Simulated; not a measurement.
Input (RI-MP2/cc-pVQZ): A basis named .json is the Basis Set Exchange file of that set.

Input:
```yaml
crystal:
  periodic: [false, false, false]
  atoms:
    - {symbol: B, position_ang: [-0.00000000, -0.00000000, -0.78099334]}
    - {symbol: F, position_ang: [0.00000000, 0.00000000, 0.43388519]}
basis:
  gaussian:
    orbitals: cc-pVQZ
    fitting: {mean_field: def2-universal-jkfit, correlation: cc-pVQZ-RIFIT.json}
total_charge: 1
magnetization: {spin_polarized: true, initial_magnetization: 1}
correlation: {method: mp2, electrons: outside_noble_gas}
```

End of the output:

```
WARN dft: RAYON_NUM_THREADS=1 ignored (pool sized by the plan → 1); use --threads N
Functional definition: HF
integrals: 0.02 GiB planned
152 factors; integrals over basis functions are off by at most 1.4e0 eV
264 factors; integrals over basis functions are off by at most 7.1e-1 eV
mean field: 0.14 GiB planned
mean field evaluation 1: about -3361.1708 eV, gradient 5.1e1 eV
mean field evaluation 2: about -3364.7414 eV, gradient 4.0e1 eV
mean field evaluation 4: about -3368.9173 eV, gradient 9.7e-1 eV
mean field evaluation 8: about -3368.9305 eV, gradient 1.2e-6 eV
mean field evaluation 16: about -3364.2972 eV, gradient 6.6e0 eV
mean field -3368.93054755 eV, -123.8059140794 hartree, gradient 1.2e-6 eV, S^2 0.753459; 3 other end points of the search recorded, 0 dependent functions left out
2 core orbitals not correlated
reference -3368.93054755 eV, -123.8059140794 hartree; 5, 4 occupied and 103, 104 virtual orbitals, 264 factors
second order -8.58463247 eV of doubles, -0.00000000 eV of singles
Total energy: -3377.51518002 eV, -124.1213935038 hartree
```
